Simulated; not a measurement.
The numbers below are computed, except where a source is named.
Th+, 89 electrons, occupied as [Rn] 6d3 (not the ground configuration). Level of theory: scalar-relativistic Kohn-Sham, r2SCAN, spin-polarised, spherical densities, finite nucleus; open shells are filled with parallel spins first (spin-orbit coupling, left out, can overturn this in heavy ions); meta-GGA in the generalised Kohn-Sham scheme; Fermi nuclear charge, rms radius 5.7848 fm (a radial shooting solver on a logarithmic mesh with Libxc functionals). Some entries of the table are withheld. Estimate them.

orbital  occ.  eigenvalue (eV)  <1/r> (bohr^-1)  r(max) (bohr)
1s down     1        -110041.0            117.9       0.008451
1s up       1        -110041.0            117.9       0.008451
2s up       1        -20445.39            27.80        0.04994
2s down     1        -20445.32            27.80        0.04994
2p up       3        -17118.31            23.49        0.04243
2p down     3        -17118.26            23.49        0.04243
3s up       1        -5142.068            10.28         0.1411
3s down     1        -5142.059            10.28         0.1411
3p up       3        -4209.533            9.053         0.1433
3p down     3        -4209.520            9.053         0.1433
3d up       5        -3368.716            8.411         0.1172
3d down     5        -3368.677            8.411         0.1172
4s up       1        -1304.631            4.468         0.3149
4s down     1        -1304.595            4.468         0.3149
4p up       3        -998.5476            3.958         0.3353
4p down     3        -998.5212            3.957         0.3353
4d up       5        -678.7379            3.571         0.3389
4d down     5        -678.7008            3.571         0.3389
4f up       7        -336.9200            3.219         0.2970
4f down     7        -336.8729            3.219         0.2970
5s up       1        -291.8352            1.985         0.6610
5s down     1        -291.6575            1.985         0.6609
5p up       3        -198.7110            1.721         0.7325
5p down     3        -198.5527            1.721         0.7325
5d up       5         -96.9555            1.421         0.8330
5d down     5         -96.8475            1.420         0.8333
6s up       1         -51.3497           0.8431            (1)
6s down     1         -50.9781           0.8540            (2)
6p up       3         -29.0914           0.6745          1.694
6p down     3         -27.8712           0.6935          1.672
6d up       3              (3)           0.4312          2.420
6d down     0              (4)           0.4430          2.308

Answer. 
(1) 6s up r(max) (bohr): 1.423
(2) 6s down r(max) (bohr): 1.416
(3) 6d up eigenvalue (eV): -8.3747
(4) 6d down eigenvalue (eV): -5.6110

The run behind this took 0.38 s (wall time) on one thread (processor not recorded).
